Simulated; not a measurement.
Basis-set extrapolation for C₃H₁₄BNSi₂, SMILES `BN([SiH2]C)[SiH](C)C` (PBE0-D4/def2-TZVP geometry, frozen core, the Gaussian-basis code of the program). Multiplicity 1, RHF reference.

```tsv
	def2-TZVPP	def2-QZVPP
HF	-778.973194	-779.001521
MP2 correlation	-1.099341	-1.172021
CCSD(T) correlation	-1.231085	not run
```

Energies in hartree. Use E(X) = E(∞) + A·exp(−7.88·√X) for Hartree–Fock and E(X) = E(∞) + B·X^(−2.97) for correlation, with X = 3 and 4, and add CCSD(T) minus MP2 of the smaller set to the MP2 limit.

Q: What is the CCSD(T) energy at the basis-set limit?

A: HF limit: -779.001521 + (-0.028327) × 0.13774 = -779.00542. MP2 limit: -1.172021 + (-0.072680) × 0.74074 = -1.22586. Higher-order term: -1.231085 − (-1.099341) = -0.13174. Total: -780.36302 hartree, 416.8 kJ/mol below CCSD(T)/def2-TZVPP.

Wall times of runs on this molecule (21 atoms): PBE0-D4/def2-QZVPP single point, 4.4 s; PBE0-D4/def2-TZVP relaxation, 52 s. They ran on one NVIDIA H100 GPU, with 4 threads of AMD EPYC 7R13. The hosts and some GPUs were shared, and the program was a development build.
